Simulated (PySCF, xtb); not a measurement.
One start, two levels: SiCH2, start arrangement: linear.

```xyz
4

Si    -0.2619    -0.5552    -0.5844
C      0.3160     0.6698     0.7050
H     -0.7007    -1.4853    -1.5634
H      0.6466     1.3707     1.4428
```
Charge 0, spin multiplicity 1.

With GFN2-xTB in xtb 6.7.1 the first stationary point (saddle of order 2, 664i, 664i cm⁻¹; C∞v, probably held by the symmetry of the start) lies 106.6 kJ/mol below the start; after following the imaginary mode down by a further 33.56 kJ/mol, the network of the start is kept, and the end is planar, 3 bonds (1 C with 2 neighbours, 1 Si with 2 neighbours); point group Cs.

Task: What does PBE0-D3(BJ)/def2-SVP, restricted, density fitting (PySCF) give from the same start?

Result: The same connectivity: the first stationary point (saddle of order 2, 365i, 365i cm⁻¹; C∞v, probably held by the symmetry of the start) lies 143.8 kJ/mol below the start; after following the imaginary mode down by a further 17.48 kJ/mol, the network of the start is kept, and the end is a trans-bent chain H–Si–C–H; point group Cs.
Distances (Å): Si1–C2 1.642, Si1–H3 1.487, C2–H4 1.089; angles (°): C2–Si1–H3 125.7, Si1–C2–H4 154.3. PBE0-D3(BJ): Another start of this set ends 176.9 kJ/mol lower at this level (C=[Si]; C2v). Bonds are judged by distance (1.2 times the sum of covalent radii, 1.32 for bridging hydrogen, 1.5 where pieces are held stiffly; atoms across a flat four-ring of two O, N, S or halogen bridges, and doubly bridged s-block atoms, are not joined).
